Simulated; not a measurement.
`B[CH2][AlH2]` + `OC(F)F` → `BCOC(F)F` + `[AlH3]` at 400 K and 1 bar (substitution at a C–Al bond).

Program: an electronic-structure code. Geometries: PBE0-D4/def2-TZVP. ΔE: electronic, gas phase. CCSD(T)/CBS is the MP2 limit (def2-TZVPP, def2-QZVPP) plus CCSD(T) − MP2 in def2-TZVPP, frozen cores. This one scheme is used for every species. Each species was taken in one conformer, which may not be the lowest.

| species | CCSD(T)/CBS energy (Eh) | H − E (kJ/mol) | S (J/(mol·K)) |
| --- | --- | --- | --- |
| `B[CH2][AlH2]` | -308.44554 | 185.2 | 337.5 |
| `OC(F)F` | -314.01610 | 117.8 | 293.0 |
| `BCOC(F)F` | -378.62708 | 229.9 | 372.8 |
| `[AlH3]` | -243.78045 | 63.6 | 220.9 |

H − E and S are ideal-gas, rigid-rotor, harmonic terms from PBE0-D4/def2-TZVP, for one conformer and one mirror image of each species. 1 Eh = 2625.50 kJ/mol, R = 8.31446 J/(mol·K).

**Question.** By hand: ΔE, ΔH, ΔS and ΔG.

**Answer.** ΔE = (-378.62708) + (-243.78045) − (-308.44554) − (-314.01610) = 0.05411 Eh = 142.1 kJ/mol. Δ(H − E) = 229.9 + 63.6 − 185.2 − 117.8 = -9.5, so ΔH = 132.6 kJ/mol. ΔS = 372.8 + 220.9 − 337.5 − 293.0 = -36.8 J/(mol·K). ΔG = 132.6 − 400 × (-36.8)/1000 = 147.3 kJ/mol.

**Question.** By hand: the equilibrium constant, and the temperature at which ΔG would vanish if ΔH and ΔS stayed fixed.

**Answer.** log₁₀ K = −ΔG/(RT ln 10) = -19.2. ΔH and −TΔS have one sign here, so there is no such temperature.

ΔH outweighs TΔS. A doubt of 5 kJ/mol in ΔE shifts log₁₀ K by 0.7 here. Other conformers and mirror images would add mixing entropy, several J/(mol·K) or more a flexible species. Modes under 60 cm⁻¹, often nearly free rotors, make the harmonic entropy too high. These are equilibria of isolated gas molecules and say nothing of rates. Largest T1 diagnostic: 0.012 (customary marks: 0.02 for closed shells, 0.045 for open ones).

Wall-clock times of runs on species here (4 to 11 atoms): PBE0-D4/def2-TZVPP single point (4 runs), 0.35 to 2.2 s each; MP2/def2-QZVPP single point (3 runs), 7.5 to 20 s each; PBE0-D4/def2-TZVP relaxation (4 runs), 1.1 to 34 s each; PBE0-D4/def2-TZVP vibrational analysis (4 runs), 6 s to 2.1 min each. They ran on 2 to 4 threads of Arm Neoverse V2 (where recorded). Some hosts were shared, and the program was a development build.
